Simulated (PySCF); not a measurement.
# Atomic charges by several schemes

Species: C3H3Cl2FSi.
Structure used (GFN2-xTB), in Å, numbered top down from 1:
```xyz
10
C3H3Cl2FSi angstrom
C      2.5398    0.4152    0.7229
C      1.5489    0.0248    0.1647
Si     0.0281   -0.5891   -0.6732
F      0.0478   -0.0902   -2.2019
C     -1.4606    0.3235    0.1364
Cl    -1.5099   -0.0179    1.8831
Cl    -2.9847   -0.2122   -0.6130
H      3.4056    0.7639    1.2089
H     -0.1759   -2.0218   -0.6863
H     -1.4302    1.4085    0.0360
```

Density: PBE0/pcSseg-1 (PySCF); schemes: Mulliken, IAO, Hirshfeld and ESP-fitted. Isolated species at its GFN2-xTB geometry (one conformer only).

Q: Which atoms carry the highest charge in the Mulliken, IAO, Hirshfeld and ESP-fitted schemes?

A: All schemes agree: Mulliken Si3 (+1.129); IAO Si3 (+1.249); Hirshfeld Si3 (+0.444); ESP-fitted Si3 (+0.797).

Q: For which atoms does the sign change between the 4 schemes (beyond +0.03 e in one, beyond −0.03 e in another)?

A: For none.

Q: Give the atomic charges in each scheme.

A: In e:

```tsv
atom	environment	Mulliken	IAO	Hirshfeld	ESP-fitted
C1	terminal alkyne carbon	-0.131	-0.141	-0.051	-0.266
C2	alkyne carbon	-0.209	-0.363	-0.161	-0.219
Si3	fluorine-bound silicon	+1.129	+1.249	+0.444	+0.797
F4	silicon-bound fluorine	-0.403	-0.523	-0.193	-0.282
C5	CHCl2 carbon	-0.473	-0.399	-0.058	-0.641
Cl6	alkyl chlorine	-0.072	-0.057	-0.046	-0.003
Cl7	alkyl chlorine	-0.066	-0.056	-0.044	+0.001
H8	alkyne hydrogen	+0.076	+0.212	+0.109	+0.304
H9	Si–H hydrogen	-0.074	-0.117	-0.053	-0.058
H10	methine hydrogen	+0.224	+0.195	+0.055	+0.366
```

Mean size of the charges over all atoms: IAO 0.331 e, ESP-fitted 0.294 e, Mulliken 0.286 e, Hirshfeld 0.122 e. Each set sums to the total charge, 0, to within 0.001 e. The Mulliken scheme gives each basis function's population to the atom it is centred on and halves the overlap population of two atoms between them. The Hirshfeld scheme weights the molecular density at each point by an atom's share of the summed free-atom densities.

Q: How closely do the schemes follow one another over all atoms?

A: Correlation coefficient and root-mean-square difference: Mulliken with IAO 0.99, 0.089 e; IAO with Hirshfeld 0.98, 0.309 e; Mulliken with Hirshfeld 0.94, 0.269 e; Mulliken with ESP-fitted 0.93, 0.159 e; IAO with ESP-fitted 0.91, 0.201 e; Hirshfeld with ESP-fitted 0.85, 0.257 e.

Q: Sum the charges by element, for elements with more than one atom.

A: 
```
element  atoms  Mulliken     IAO  Hirshfeld  ESP-fitted
      C      3    -0.813  -0.903     -0.270      -1.126
     Cl      2    -0.139  -0.112     -0.091      -0.001
      H      3    +0.226  +0.290     +0.111      +0.612
```

Q: How many electrons does the Mulliken scheme count on Si3?

A: Z − q = 14 − (+1.129) ≈ 12.872.

The PBE0/pcSseg-1 NMR shielding run behind this (10 atoms in its input) took 32 s of wall time on one thread of Arm Neoverse N1, with a peak memory of 0.8 GiB. The host was shared with other jobs, which can slow a run.
